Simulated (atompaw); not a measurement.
## Pseudopotential generation for Pb: PAW (atompaw), PBE, scalar-relativistic.

- Element: Pb
- Generator: atompaw 4.2.0.5
- Type: PAW
- Functional: PBE
- Relativity: scalar-relativistic
- Frozen core: [Kr] 4d10 4f14
- Valence charge: 22
- Reference configuration: 5s2 5p6 5d10 6s2 6p2
- Partial waves: 5s (bound): rc 1.00 bohr; 6s (bound): rc 1.15 bohr; 5p (bound): rc 1.30 bohr; 6p (bound): rc 1.50 bohr; 5d (bound): rc 2.25 bohr; 5d channel at 3.4 Ry: rc 2.25 bohr
- Local potential: troulliermartins scheme with l = 3 at -0.5 Ry, radius 1.90 bohr
- Core correction: smooth core density matched at 1.15 bohr
- Augmentation charge: sinc compensation charge, radius 2.00 bohr; PAW radius 2.25 bohr; waves and projectors: custom rrkj gramschmidtortho

(1) Does this generation succeed?

## Answers

(1) No. atompaw 4.2.0.5 stopped with "atompaw: The overlap operator has at least one negative eigenvalue!": the overlap operator built from these waves and projectors is not positive definite.

Run time: the atompaw run behind this lasted 13 s of wall time on one thread (processor not recorded).
